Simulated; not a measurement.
Es3+, configuration [Rn] 5f10 (the NIST ground configuration).

Method: scalar-relativistic Kohn-Sham, PBE, spin-unpolarised, spherical densities, finite nucleus; Fermi nuclear charge, rms radius 5.85 fm (estimated from 0.836 A^(1/3) + 0.57 fm); computed with a radial shooting solver on a logarithmic mesh with Libxc functionals.

Energy parts (hartree):
| part | energy |
|---|---|
| total | -33792.8509 |
| kinetic | 41065.0095 |
| electron-nucleus | -86662.1163 |
| Hartree | 12343.3486 |
| exchange-correlation | -539.0927 |

Orbitals (lengths in bohr, moments of r in powers of bohr; r(max) is where P^2 peaks):
orbital  occ.  eigenvalue (hartree)    r(max)
1s          2             -5108.803  0.007065
2s          2             -984.0902   0.04297
2p          6             -795.0153   0.03757
3s          2             -255.0051    0.1223
3p          6             -203.3876    0.1269
3d         10             -163.5116    0.1042
4s          2             -68.45926    0.2713
4p          6             -51.64601    0.2936
4d         10             -36.45700    0.2960
4f         14             -20.99880    0.2536
5s          2             -16.50007    0.5531
5p          6             -11.12469    0.6186
5d         10              -5.94898    0.6901
5f         10              -1.24527    0.8408
6s          2              -3.19337     1.158
6p          6              -1.92066     1.400

The highest occupied level is 5f at -33.885 eV. For comparison, the ionisation energy in NIST's Atomic Spectra Database is 38.8 eV (semi-empirical). In exact Kohn-Sham theory the highest level is minus the ionisation energy, but local and semilocal functionals leave it too shallow, through self-interaction and a potential that decays too fast; potentials with the right tail come closer. Summed over all electrons, <r^2> = 48.66 bohr^2, which gives a Langevin (diamagnetic) susceptibility term of -38.5 x 10^-6 cm^3/mol. The electron density at the nucleus is 1.256e+07 e/bohr^3 (large components only).

Beside tabulated values, note that spin-unpolarised runs miss the spin-polarisation part of the exchange energy of open shells, and scalar-relativistic runs lack spin-orbit coupling.

The run behind this took 0.13 s on one thread (processor not recorded).
